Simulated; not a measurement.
The gradient vanishes at this geometry of WCl4 (point group Td).

```xyz
5

W      0.0000     0.0001     0.0000
Cl     1.8466    -0.0397    -1.2793
Cl    -0.0005     1.8627     1.2567
Cl    -1.8225    -0.0174    -1.3141
Cl    -0.0237    -1.8056     1.3369
```
Charge 0, spin multiplicity 3.

Q: Minimum or saddle, according to PBE0/def2-TZVP with def2 ECPs, unrestricted?

A: Minimum. Vibrational wavenumbers (cm⁻¹): 79, 79, 88, 88, 88, 406 (the lowest ones). No other multiplicity that converged ends lower. At this point <S²> = 2.01.  Spin–orbit coupling is left out, which matters for heavy atoms.
